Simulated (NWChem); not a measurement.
System: CH₆AlF₂N; SMILES of its parts N.[CH3][Al]([F])[F]

Input file for NWChem:

```
start job
memory heap 200 mb stack 900 mb global 1100 mb
geometry units angstroms noautoz
  Al    -0.080845     0.126843     0.199100
  F      1.225062    -0.591718     0.987071
  F     -1.578345    -0.435546     0.731834
  C      0.074633     1.981645    -0.373480
  H      0.033800     2.663558     0.492393
  H     -0.742889     2.283872    -1.049800
  H      1.028797     2.185149    -0.888504
  N      0.004114    -1.059336    -1.459595
  H     -0.854565    -1.612211    -1.490395
  H      0.788352    -1.703436    -1.341039
  H      0.111974    -0.581447    -2.354211
end
basis spherical
  Al library 6-31g*
  F library 6-31g*
  C library 6-31g*
  H library 6-31g*
  N library 6-31g*
end
dft
  xc b3lyp
  iterations 150
end
tddft
  cis
  nroots 6
  notriplet
end
task tddft energy
```

Geometry: optimised at PBE0/def2-SVP.

Vertical excitations in the gas phase.

**Question.** Give the results of this calculation. (B3LYP/6-31G* (spherical d), TDA.) Quantities: lowest excitation, singlet (eV); oscillator strength of that lowest state; lowest state with f > 0.02, singlet (eV); oscillator strength of that bright state; orbital gap (eV).

**Answer.** 
```
Quantity                                  Value
----------------------------------------  -----
lowest excitation, singlet (eV)            6.87
oscillator strength of that lowest state  0.082
lowest state with f > 0.02, singlet (eV)   6.87
oscillator strength of that bright state  0.082
orbital gap (eV)                           7.68
```
